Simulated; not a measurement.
Problem. The astatine ion At65+, configuration [Ar] 3d2. All-electron calculation, scalar-relativistic Kohn-Sham, LDA (Slater exchange, Perdew-Wang correlation), spin-polarised, spherical densities, point nucleus; open shells are filled with parallel spins first (spin-orbit coupling, left out, can overturn this in heavy ions). Program: a radial shooting solver on a logarithmic mesh with Libxc functionals. Some entries of the table are withheld. Estimate them.

orbital,occ.,eigenvalue (eV),<r> (bohr),<r^2> (bohr^2)
1s up,1,-100914.9,0.01528,0.0003250
1s down,1,-100914.5,0.01528,0.0003250
2s up,1,-22307.05,0.06391,0.004843
2s down,1,-22293.88,0.06388,0.004839
2p up,3,-19727.32,0.05836,0.004161
2p down,3,-19716.24,0.05833,0.004156
3s up,1,-8600.673,0.1574,0.02827
3s down,1,-8585.299,0.1575,0.02831
3p up,3,-7854.819,0.1574,0.02868
3p down,3,-7839.597,0.1576,0.02873
3d up,2,-7251.375,0.1402,0.02269
3d down,0,-7232.378,0.1403,0.02274
4s up,0,-4468.482,0.2986,0.1005
4s down,0,-4462.940,0.2989,0.1006
4p up,0,-4171.550,0.3048,(1)
4p down,0,-4166.170,0.3052,(2)
4d up,0,(3),(4),0.09864
4d down,0,(5),(6),0.09891

Solution. 
(1) 4p up <r^2> (bohr^2): 0.1055
(2) 4p down <r^2> (bohr^2): 0.1057
(3) 4d up eigenvalue (eV): -3925.851
(4) 4d up <r> (bohr): 0.2935
(5) 4d down eigenvalue (eV): -3919.802
(6) 4d down <r> (bohr): 0.2939

Cost: the calculation behind this took 0.16 s of wall time on one thread (processor not recorded).
